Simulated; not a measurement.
In2+, 47 electrons, occupied as [Ar] 3d10 4s2 4p5.5 4d10 5s1 6s0.5 (fractional occupations, a model configuration). Calculated with a radial shooting solver on a logarithmic mesh with Libxc functionals: scalar-relativistic Kohn-Sham, LDA (Slater exchange, Perdew-Wang correlation), spin-polarised, spherical densities, point nucleus; open shells are filled with parallel spins first (spin-orbit coupling, left out, can overturn this in heavy ions).

Local quantities along the radius. ELF = 1/(1 + alpha^2) is the electron localisation function; alpha = (tau - tau_W)/tau_unif compares the Pauli kinetic energy density with that of the uniform gas (summed over spins). tau is taken from the large components.

r (bohr)	ELF	alpha
0.002575	0.999	0.02508
0.002997	0.999	0.02630
0.003489	0.999	0.02792
0.004062	0.999	0.03004
0.004767	0.999	0.03299
0.005549	0.999	0.03670
0.00646	0.998	0.04164
0.007521	0.998	0.04830
0.008755	0.997	0.05746
0.01019	0.995	0.07034
0.01196	0.992	0.09011
0.01392	0.986	0.1183
0.01621	0.975	0.1615
0.01887	0.950	0.2295
0.02197	0.897	0.3384
0.02558	0.792	0.5119
0.02978	0.626	0.7732
0.03494	0.441	1.126
0.04068	0.334	1.412
0.04736	0.320	1.457
0.05513	0.397	1.233
0.06418	0.539	0.9254
0.07471	0.675	0.6946
0.08768	0.750	0.5772
0.1021	0.746	0.5839
0.1188	0.653	0.7295
0.1383	0.475	1.052
0.161	0.332	1.420
0.1875	0.333	1.415
0.22	0.491	1.019
0.2561	0.669	0.7035
0.2982	0.759	0.5631
0.3471	0.751	0.5751
0.4041	0.607	0.8043
0.4704	0.317	1.467
0.5521	0.186	2.090
0.6427	0.339	1.395
0.7482	0.630	0.7670
0.871	0.746	0.5832
1.014	0.734	0.6019
1.18	0.646	0.7409
1.374	0.503	0.9939
1.613	0.352	1.358
1.877	0.262	1.679
2.186	0.223	1.864
2.544	0.176	2.163
2.962	0.065	3.802
3.448	0.019	7.194
4.047	0.046	4.545
4.711	0.373	1.296
5.484	0.897	0.3381
6.385	0.990	0.1026
7.433	0.999	0.03719
8.653	1.000	0.01580
10.15	1.000	0.007380
11.82	1.000	0.003970

On this mesh the ELF has minima near r = 0.047, 0.16, 0.55, 3.4 bohr, which separate the shells, and maxima near 0.088 (0.75), 0.30 (0.76), 0.87 (0.75).

The calculation behind this took 0.24 s on one thread of Intel Xeon Platinum 8375C. The host was shared with other jobs, which can slow a run.
